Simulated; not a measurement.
Reactions of C$_{3}$H$_{7}$FGeO (`CC(C)[O][Ge][F]`).

Calculated with an electronic-structure code (gas phase, PBE0-D4/def2-TZVP geometries, no zero-point term in ΔE). CCSD(T)/CBS is the MP2 limit (def2-TZVPP, def2-QZVPP) plus CCSD(T) − MP2 in def2-TZVPP, frozen cores. This one scheme is used for every species. DFT in def2-TZVPP. B3LYP here is the variant with VWN-RPA as its local correlation; programs differ in this. def2 core potentials past Kr. For Br, Ge, Sn outer-core shells are correlated without core-valence functions, which leaves a few kJ/mol of doubt a bond. Scalar relativity is left out up to krypton. One conformer a species, not always the lowest.

```csv
reaction,B3LYP-D4 (kJ/mol),B2PLYP (kJ/mol),CCSD(T)/CBS(def2) (kJ/mol)
`CC(C)[O][Ge][F]` + `O[Si@@H](Cl)[Si@@H](O)Cl` → `CC(C)[O][Ge][OH]` + `O[Si@H](Cl)[Si@H](F)Cl`,7,3,0
`CC(C)[O][Ge][F]` + `[OH][SnH2][F]` → `CC(C)[O][SnH2][F]` + `[OH][Ge][F]`,0,-2,-4
`CC(C)[O][Ge][F]` + H₂ → propane + `[OH][Ge][F]`,-84,-95,-88
`CC(C)[O][Ge][F]` + `Cl[SiH2]Br` → `[F][Ge][Br]` + `CC(C)O[SiH2]Cl`,-52,-49,-43
`CC(C)[O][Ge][F]` + `CO[SiH2]Cl` → `C[O][Ge][F]` + `CC(C)O[SiH2]Cl`,-4,-5,-4
`CC(C)[O][Ge][F]` + `CC(C)O[Si]F` → `CC(C)[O][Ge][O]C(C)C` + `F[Si]F`,5,2,-5
```

Largest T1 diagnostic: 0.015, for `C[O][Ge][F]`.

Wall times of runs on species here: PBE0-D4/def2-TZVP vibrational analysis (9 runs), 0.15 s to 2 min each. They ran on 2 to 4 threads of AMD EPYC 7R13 or Arm Neoverse V1 (where recorded). Some shared hosts; development build.
